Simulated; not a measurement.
The thorium ion Th2+, 88 electrons, occupied as [Rn] 5f1 6d1 (the NIST ground configuration). Calculated with a radial shooting solver on a logarithmic mesh with Libxc functionals: Dirac Kohn-Sham, PBE, spin-unpolarised, spherical densities, finite nucleus; open shells are shared between the two j in proportion to 2j + 1; Fermi nuclear charge, rms radius 5.7848 fm.

Normalised radial functions P(r) = r R(r) (large component), r in bohr:

r	6s1/2	6p1/2	6p3/2
0.001453	0.0759	0.0129	0.0021
0.002349	0.0982	0.0209	0.0051
0.003827	0.1180	0.0349	0.0119
0.006184	0.1222	0.0583	0.0263
0.009994	0.0894	0.0948	0.0544
0.01615	-0.0020	0.1404	0.0995
0.0261	-0.1330	0.1649	0.1457
0.04218	-0.1791	0.0956	0.1298
0.06817	0.0248	-0.1079	-0.0286
0.111	0.2629	-0.2210	-0.2079
0.1795	-0.0735	0.1071	-0.0029
0.29	-0.3310	0.2861	0.2963
0.4687	0.3958	-0.3291	-0.1695
0.7575	0.1849	-0.2523	-0.3695
1.224	-0.8872	0.7237	0.5012
1.978	-0.6847	0.7661	0.8124
3.223	-0.1203	0.2083	0.3065
5.208	-0.0040	0.0137	0.0307
8.417	0.0000	0.0001	0.0004
13.6	0.0000	0.0000	0.0000

6s1/2: eigenvalue -55.601 eV, 5 radial nodes at r = 0.0160, 0.0656, 0.169, 0.373, 0.817 bohr, <r> = 1.55 bohr, 90 % of the charge inside 2.21 bohr. 6p1/2: eigenvalue -39.514 eV, 4 radial nodes at r = 0.0543, 0.160, 0.375, 0.860 bohr, <r> = 1.74 bohr, 90 % of the charge inside 2.50 bohr. 6p3/2: eigenvalue -32.003 eV, 4 radial nodes at r = 0.0640, 0.180, 0.416, 0.956 bohr, <r> = 1.96 bohr, 90 % of the charge inside 2.82 bohr.

Run time: the run behind this needed 0.21 s (wall time) on one thread (processor not recorded).
